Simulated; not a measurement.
Input:

Input:
```yaml
crystal:
  periodic: [false, false, false]
  atoms:
    - {symbol: Al, position_ang: [-0.00000000, -0.00000000, -1.15422869]}
    - {symbol: Cl, position_ang: [0.00000000, 0.00000000, 0.88264547]}
basis:
  gaussian:
    orbitals: def2-TZVPD
hamiltonian:
  xc: {name: HSE06}
total_charge: 1
magnetization: {spin_polarized: true, initial_magnetization: 1}
output: {forces: true}
```

Problem. Predict the final energy.

Solution. -702.08837 Eh (HSE06/def2-TZVPD). The basis has 89 functions.
